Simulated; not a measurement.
Species: Pa4+. Configuration: [Rn] 5f1. Calculated with a radial shooting solver on a logarithmic mesh with Libxc functionals: non-relativistic Kohn-Sham, PBE, spin-polarised, spherical densities, point nucleus; open shells are filled with parallel spins first (spin-orbit coupling, left out, can overturn this in heavy ions); relativity is left out, which matters for an element this heavy.

Normalised radial functions P(r) = r R(r), r in bohr:

```
   r/bohr * 5f down (the largest magnitude, 0.935, reaches the edge; | marks zero)
0.0007431                             *
0.0009912                             *
 0.001333                             *
 0.001792                             *
  0.00239                             *
 0.003213                             *
 0.004319                             *
 0.005807                             *
 0.007746                             *
  0.01041                             *
    0.014                             *
  0.01867                             *
  0.02511                             *
  0.03376                             *
  0.04502                             |*
  0.06053                             |*
  0.08138                             |  *
   0.1094                             |     *
   0.1459                             |        *
   0.1962                             |            *
   0.2638                             |            *
   0.3518                             |       *
    0.473                          *  |
    0.636            *                |
   0.8482   *                         |
     1.14  *                          |
    1.533        *                    |
    2.061                *            |
    2.749                       *     |
    3.696                           * |
     4.97                             *
```

5f down (empty): eigenvalue -44.380 eV, 1 radial node at r = 0.438 bohr, <r> = 1.27 bohr, 90 % of the charge inside 1.97 bohr.

Run time: the calculation behind this took 0.27 s (wall time) on one thread (processor not recorded).
